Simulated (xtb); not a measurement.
xtb input:

```bash
xtb mol.xyz --gfn 2 --sp --chrg -1 --uhf 1
```
mol.xyz:
```
1

O      0.00000000     0.00000000     0.00000000
```

Task: Which total energy does the run end on?

Result: -4.06894 Eh (GFN2-xTB).
